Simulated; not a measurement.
Reaction (substitution at a C–N bond): `C=C=NCS` + `BN` → `BNCS` + `C=C=N`

Program: an electronic-structure code. Geometries: PBE0-D4/def2-TZVP. ΔE: electronic, gas phase. CBS: MP2 limit from def2 TZ/QZ plus the TZ coupled-cluster correction, frozen cores. This one scheme is used for every species. Functionals use def2-TZVPP. One conformer a species, not always the lowest.

`C=C=NCS`:

```xyz
10

C    -0.889    2.045   -0.527
C    -0.270    0.895   -0.554
N     0.350   -0.146   -0.636
C     0.101   -1.271    0.241
S     1.408   -1.486    1.469
H    -1.773    2.204   -1.130
H    -0.519    2.847    0.097
H    -0.820   -1.157    0.820
H     0.027   -2.171   -0.369
H     2.387   -1.760    0.591
```

`BN`:

Z-matrix (Å, degrees):
```
B
N 1 1.385
H 1 1.197 2 119.0
H 1 1.197 2 119.0 3 -180.0
H 2 1.006 1 123.2 3 -0.0
H 2 1.006 1 123.2 3 180.0
```

`BNCS`:

```xyz
10

B     0.455    1.543    0.622
N     0.555    0.252    0.126
C    -0.493   -0.727    0.097
S    -1.096   -1.167   -1.563
H    -0.588    1.898    1.092
H     1.413    2.256    0.572
H     1.418   -0.059   -0.295
H    -1.359   -0.321    0.618
H    -0.196   -1.649    0.601
H    -0.110   -2.025   -1.869
```

`C=C=N`:

```xyz
6

C     0.040   -0.920    0.306
C    -0.109    0.340    0.000
N    -0.325    1.522   -0.197
H    -0.590   -1.670   -0.152
H     0.802   -1.222    1.011
H     0.182    1.949   -0.969
```

(1) Is it downhill or uphill in electronic energy at CCSD(T)/CBS, and by how much? (An estimate is asked.)

(2) What do these levels give: r2SCAN-D4, B2PLYP, PBE, MP2/def2-TZVPP, MP2/def2-QZVPP, HF/CBS(def2)? (An estimate is asked.)

Largest T1 diagnostic among the species: 0.015.

Results:

(1) Computed: Uphill: ΔE = +0.05 eV.

(2) The calculation gave: r2SCAN-D4 0.04, B2PLYP 0.07, PBE 0.04, MP2/def2-TZVPP 0.09, MP2/def2-QZVPP 0.09, HF/CBS(def2) 0.07 eV.

Wall times of runs on species here (6 to 10 atoms): PBE0-D4/def2-TZVPP single point (4 runs), 0.6 to 4.1 s each; r2SCAN-D4/def2-TZVPP single point (4 runs), 1.1 to 5.5 s each; PBE0-D4/def2-TZVP vibrational analysis (3 runs), 9 s to 2.9 min each; MP2/def2-QZVPP single point (2 runs), 27 to 32 s each; CCSD(T)/def2-QZVPP single point (2 runs), 18 to 54 s each; CCSD(T)/def2-TZVPP single point (4 runs), 2.1 s to 1.7 min each. They ran on 2 to 4 threads of various Arm Neoverse and Intel Xeon processors (where recorded). Some hosts were shared, and the program was a development build.
